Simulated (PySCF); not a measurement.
Job file and geometry (Å, from GFN2-xTB) of an NMR shielding run on SMILES C[SiH2]C[B@H-]([NH3+])CC[SiH3], C$_{4}$H$_{18}$BNSi$_{2}$, PySCF, GIAO PBE0/pcSseg-1 NMR shielding, non-relativistic, gas phase; density fitting, a coarse starting grid and PySCF grid level 2 are the driver's defaults:

```
$ OMP_NUM_THREADS=1 python probes_run.py task.json out

{"job": {"kind": "nmr", "xc": "PBE0", "basis": "pcSseg-1"}, "charge": 0, "multiplicity": 1}
C     -3.651814    -0.651731     0.388971
Si    -2.527753     0.320873     1.568319
C     -1.135669     1.201353     0.636695
B     -0.072029     0.268467    -0.187923
N      0.649479    -0.658903     0.955636
C      1.099886     1.172125    -0.870118
C      2.066676     0.442228    -1.819622
Si     3.358094    -0.689072    -1.024193
H     -3.080616    -1.370784    -0.188978
H     -4.139131     0.015018    -0.314994
H     -4.426836    -1.192911     0.923445
H     -1.963133    -0.657313     2.548436
H     -3.348354     1.245557     2.367800
H     -1.604822     1.893063    -0.065650
H     -0.597563     1.841552     1.342725
H     -0.588059    -0.486380    -0.952762
H      1.214864    -1.377556     0.516269
H      1.242970    -0.061165     1.520642
H     -0.073152    -1.072492     1.536980
H      0.621576     1.963923    -1.453020
H      1.690263     1.691264    -0.106364
H      1.478873    -0.124343    -2.545111
H      2.617080     1.190733    -2.400041
H      2.808941    -2.022899    -0.694026
H      4.497084    -0.902987    -1.916985
H      3.842100    -0.125372     0.247143
```

**Question.** Write the output of this run.

**Answer.** 
```
coarse grid: 20904 points
cycle   1  E = -821.1115590003  dE =  3.016e-01  |g| = 6.541e-01  |ddm| = 4.284e+00
cycle   2  E = -821.0554141194  dE =  5.614e-02  |g| = 7.937e-01  |ddm| = 1.703e+00
cycle   3  E = -821.2322318061  dE = -1.768e-01  |g| = 5.448e-02  |ddm| = 1.029e+00
cycle   4  E = -821.2329712502  dE = -7.394e-04  |g| = 2.417e-02  |ddm| = 9.066e-02
cycle   5  E = -821.2331151086  dE = -1.439e-04  |g| = 6.678e-03  |ddm| = 2.716e-02
cycle   6  E = -821.2331269840  dE = -1.188e-05  |g| = 9.176e-04  |ddm| = 7.395e-03
cycle   7  E = -821.2331272169  dE = -2.329e-07  |g| = 1.955e-04  |ddm| = 1.356e-03
final grid: 187584 points
cycle   8  E = -821.2733886439  dE = -6.046e-05  |g| = 9.945e-03  |ddm| = 3.431e-02
cycle   9  E = -821.2733745182  dE =  1.413e-05  |g| = 1.246e-02  |ddm| = 2.169e-02
cycle  10  E = -821.2734138856  dE = -3.937e-05  |g| = 4.989e-04  |ddm| = 1.215e-02
cycle  11  E = -821.2734139375  dE = -5.189e-08  |g| = 1.877e-04  |ddm| = 7.229e-04
cycle  12  E = -821.2734139458  dE = -8.310e-09  |g| = 5.846e-05  |ddm| = 2.175e-04
cycle  13  E = -821.2734139467  dE = -8.747e-10  |g| = 7.732e-06  |ddm| = 6.443e-05
converged SCF energy = -821.2734139467

GIAO shielding tensors (ppm)
atom      isotropic    diamagn.    paramagn.     s11        s22        s33       span
  0 C      194.150     252.379     -58.229    188.579    194.407    199.462     10.883
  1 Si     396.319     880.802    -484.484    353.310    390.875    444.771     91.460
  2 C      182.135     255.204     -73.069    175.635    181.257    189.514     13.879
  3 B      114.916     187.453     -72.537    103.588    118.618    122.542     18.954
  4 N      212.150     321.191    -109.041    207.709    209.559    219.182     11.473
  5 C      158.085     251.000     -92.916    147.264    157.158    169.832     22.568
  6 C      178.363     248.932     -70.569    161.170    178.011    195.908     34.738
  7 Si     415.301     879.383    -464.082    373.350    395.588    476.964    103.614
  8 H       31.339      33.318      -1.979     25.849     30.837     37.331     11.483
  9 H       31.700      30.020       1.680     27.161     29.120     38.819     11.658
 10 H       31.741      27.324       4.417     26.967     28.088     40.168     13.201
 11 H       27.657      30.628      -2.971     23.914     27.378     31.679      7.765
 12 H       27.413      29.216      -1.803     23.222     25.600     33.416     10.194
 13 H       31.902      33.823      -1.921     26.519     30.936     38.250     11.731
 14 H       32.601      34.160      -1.559     27.802     32.066     37.934     10.132
 15 H       29.552      33.849      -4.297     27.020     30.025     31.609      4.589
 16 H       28.014      33.599      -5.586     20.921     24.591     38.529     17.608
 17 H       29.794      33.749      -3.955     25.157     27.148     37.075     11.918
 18 H       28.001      33.535      -5.534     19.506     26.214     38.283     18.777
 19 H       30.372      33.947      -3.575     24.175     31.318     35.622     11.447
 20 H       31.886      34.868      -2.982     27.841     32.695     35.123      7.282
 21 H       30.739      31.209      -0.470     26.312     29.335     36.571     10.259
 22 H       30.339      28.644       1.695     23.849     28.767     38.400     14.551
 23 H       27.948      29.824      -1.877     24.464     27.452     31.926      7.462
 24 H       27.652      28.457      -0.805     23.910     24.922     34.126     10.216
 25 H       28.200      29.633      -1.433     25.042     27.178     32.380      7.338
```

Size and cost of the density-fitted run: 240 basis functions, 47 s wall time on 1 thread of an Intel Xeon 6975P-C, shared host; peak memory 1.1 GiB.
